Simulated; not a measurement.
All-electron atom: Md II in [Rn] 5f13 7s1.

All-electron calculation, scalar-relativistic Kohn-Sham, SCAN, spin-unpolarised, spherical densities, finite nucleus; meta-GGA in the generalised Kohn-Sham scheme; Fermi nuclear charge, rms radius 5.89 fm (estimated from 0.836 A^(1/3) + 0.57 fm). Program: a radial shooting solver on a logarithmic mesh with Libxc functionals.

Energy parts (hartree):
| part | energy |
|---|---|
| total | -35613.4123 |
| kinetic | 43760.6199 |
| electron-nucleus | -91871.1765 |
| Hartree | 13059.2864 |
| exchange-correlation | -562.1421 |

Orbitals (lengths in bohr, moments of r in powers of bohr; r(90%) holds 90 % of the orbital's charge):
orbital  occ.  eigenvalue (hartree)  r(90%)       <r^4>   <1/r>      <r>
1s          2             -5378.818  0.0221   1.171e-07   146.7  0.01181
2s          2             -1045.345  0.0777  0.00001523   34.69  0.04948
2p          6             -836.1169  0.0779  0.00001547   27.27  0.04750
3s          2             -272.3334   0.188   0.0005352   12.65   0.1280
3p          6             -215.2945   0.202   0.0006937   10.61   0.1345
3d         10             -172.6691   0.190   0.0005455   9.709   0.1232
4s          2             -73.45872   0.392     0.01032   5.539   0.2747
4p          6             -54.85744   0.432     0.01511   4.746   0.2999
4d         10             -38.53524   0.457     0.01859   4.275   0.3101
4f         14             -22.18452   0.459     0.01871   3.931   0.2996
5s          2             -17.11981   0.784      0.1670   2.561   0.5569
5p          6             -11.16106   0.895      0.2832   2.175   0.6314
5d         10              -5.53423    1.06      0.5424   1.833   0.7276
5f         13              -0.45903    1.75       5.098   1.248    1.082
6s          2              -2.51261    1.77       4.298   1.071    1.239
6p          6              -1.19867    2.32       12.62  0.8069    1.592
7s          1              -0.35394    5.03       273.2  0.3634    3.452

The highest occupied level is 7s at -9.631 eV. Summed over all electrons, <r^2> = 66.11 bohr^2, which gives a Langevin (diamagnetic) susceptibility term of -52.4 x 10^-6 cm^3/mol. For comparison, the ionisation energy in NIST's Atomic Spectra Database is 12.4 eV (semi-empirical). In exact Kohn-Sham theory the highest level is minus the ionisation energy, but local and semilocal functionals leave it too shallow, through self-interaction and a potential that decays too fast; potentials with the right tail come closer. The density falls to 0.001 e/bohr^3 at r = 4.32 bohr.

Beside tabulated values, note that spin-unpolarised runs miss the spin-polarisation part of the exchange energy of open shells, and scalar-relativistic runs lack spin-orbit coupling.

Empty levels of this run are not shown, since the potential may be unsettled where no density lies.

Timing: the calculation behind this needed 0.46 s on one thread (processor not recorded).
